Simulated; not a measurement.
Counterpoise correction, worked out

The pair of F⁻ (SMILES [F-], atom 1) and CH$_{2}$F$_{2}$ (SMILES FCF, atoms 2–6), both closed shells, in one local arrangement (a lower one may exist), relaxed at PBE0-D4/def2-TZVPD:

```
6
angstrom
F -1.2268 0.1483 -1.9837
F 0.4490 1.1516 0.9678
C 0.1674 -0.0522 0.3544
F 1.3738 -0.7152 0.2564
H -0.4457 -0.6254 1.0616
H -0.3175 0.0929 -0.6566
```

Program: an electronic-structure code. Basis: def2-TZVPPD. Cores are frozen in the correlated methods.

CCSD(T) total energies in eV:

| system | geometry | basis functions | energy |
| --- | --- | --- | --- |
| pair | pair | all | -9210.90495 |
| F⁻ | as in the pair | all (partner as ghosts) | -2714.28428 |
| CH$_{2}$F$_{2}$ | as in the pair | all (partner as ghosts) | -6495.72071 |
| F⁻ | as in the pair | its own | -2714.25079 |
| CH$_{2}$F$_{2}$ | as in the pair | its own | -6495.71243 |
| F⁻ | free (PBE0-D4 minimum) | its own | -2714.25079 |
| CH$_{2}$F$_{2}$ | free (PBE0-D4 minimum) | its own | -6495.79740 |

Problem. Work out the interaction energy with and without the counterpoise correction, the superposition error, and the binding energy from the relaxed fragments.

Solution. Without correction: -9210.90495 − (-2714.25079) − (-6495.71243) = -0.94173 eV.
With correction (each fragment in the whole basis): -9210.90495 − (-2714.28428) − (-6495.72071) = -0.89996 eV = -20.75 kcal/mol.
The superposition error is the difference, 0.04177 eV, 4 % of the uncorrected value: each fragment borrows its partner's functions.
Deformation from the free shapes: 0.00000 eV for F⁻ and 0.08497 eV for CH$_{2}$F$_{2}$.
Binding energy from relaxed fragments: -0.89996 + 0.00000 + 0.08497 = -0.81499 eV = -18.79 kcal/mol (electronic, without zero-point energy; negative means bound). For comparison, the corrected interaction energy by CCSD(T) at an estimated basis limit (MP2 extrapolated from triple and quadruple zeta, plus CCSD(T) − MP2 in triple zeta) is -0.947 eV; triple zeta with the correction binds less.

The T1 diagnostic stays at or below 0.023.

For scale, one of the runs: CCSD(T)/def2-TZVPPD, 191 basis functions, launched by `dft run in.yaml --threads 4 --pin off --events-out ev --progress --plain --max-ram 9574MiB`. Time: 44 s of wall clock on 4 CPU threads of an Arm Neoverse V1; the host was shared. Peak host memory: 2.4 GiB.
